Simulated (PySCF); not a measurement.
Isomers of C3H5N. All species are isolated molecules in the gas phase. One relaxed conformer stands for each flexible species; it need not be the lowest. Strings in code marks are SMILES. Quantity: electronic energy of isomers of C3H5N relative to `CCC#N`. Level 1: PBE-D3(BJ)/def2-TZVP // B3LYP-D3(BJ)/def2-TZVP (PySCF). Level 2: B3LYP-D3(BJ)/def2-TZVP (PySCF). B3LYP has the VWN-RPA correlation part, as in Gaussian.

| case | level 1 (kcal/mol) | level 2 (kcal/mol) |
|---|---|---|
| `C=CN=C` (C–C–N–C torsion 180°) | 23.4 | 24.5 |
| `C=C=NC` | 24.5 | withheld |
| `C1=NCC1` | 28.6 | 34.1 |
| `C#CCN` (C–C–N–H torsion 58°) | 40.9 | 41.7 |
| `C#CNC` | 45.4 | 46.5 |
| `NC1C=C1` (H–N–C–C torsion 159°) | 53.3 | 59.1 |

Q: Fit level 2 = a + b·x to the 5 complete rows by least squares, with x = level 1 in kcal/mol. Give a, b and the rms residual, and predict the withheld value.

A: Means of the 5 rows: x̄ = 38.32, ȳ = 41.18 kcal/mol. Σ(x − x̄)² = 598.27 and Σ(x − x̄)(y − ȳ) = 625.13, so b = 1.045 and a = ȳ − b·x̄ = 1.14 kcal/mol. The rms residual is 2.23 kcal/mol. At x = 24.5 the line gives 26.7 kcal/mol. The run for `C=C=NC` gave 27.1 kcal/mol, so the line is off by 0.4 kcal/mol, within twice the rms residual.

Codes: PySCF.
